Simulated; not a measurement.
CH6AlNSi can be A, `[AlH2][CH]1N[SiH2]1`, or B, `C=[N][AlH][SiH3]`.

Gas-phase electronic energies from the program, PBE0-D4/def2-TZVP geometries. CBS: MP2 limit from def2 TZ/QZ plus the TZ coupled-cluster correction, frozen cores. DFT in def2-TZVPP. One conformer a species, not always the lowest.

Problem. Which is lower in electronic energy at CCSD(T)/CBS, and by how much? (An estimate is asked.)

Solution. Computed: B, by 95.3 kJ/mol.

Problem. Give E(B) − E(A) in kJ/mol with CCSD(T)/def2-SVP, r2SCAN-D4, CCSD(T)/def2-TZVPP, BLYP-D4, CCSD/def2-TZVPP, LDA (SPW92), PBE0-D4. (Best estimate.)

Solution. The program gave: CCSD(T)/def2-SVP -130.0, r2SCAN-D4 -96.6, CCSD(T)/def2-TZVPP -103.1, BLYP-D4 -117.9, CCSD/def2-TZVPP -106.5, LDA (SPW92) -79.1, PBE0-D4 -94.3. None reverses the order clearly.

Problem. Does the order hold for the free energy at 298.15 K (harmonic terms from PBE0-D4)? (Best estimate.)

Solution. The program gave: Yes: G(B) − G(A) = -102.7 kJ/mol, for one conformer each. Modes under 60 cm⁻¹, often nearly free rotors, make the harmonic entropy too high.

Largest T1 diagnostic: 0.015.

From r2SCAN to r2SCAN0 (25 % exact exchange), in def2-TZVPP and without D4, E(B) − E(A) moves by +4.2 kJ/mol. At CCSD(T), def2-SVP lies −34.7 kJ/mol from the extrapolated value and def2-TZVPP −7.8 kJ/mol.

Wall times of runs on species here (10 atoms): BLYP-D4/def2-TZVPP single point (2 runs), 2.2 to 2.8 s each; PBE0-D4/def2-TZVP vibrational analysis (2 runs), 2.1 to 2.9 min each. They ran on 2 threads of Arm Neoverse V2 or Intel Xeon 6975P-C. The hosts were shared, so the times are rough. The program was a development build.
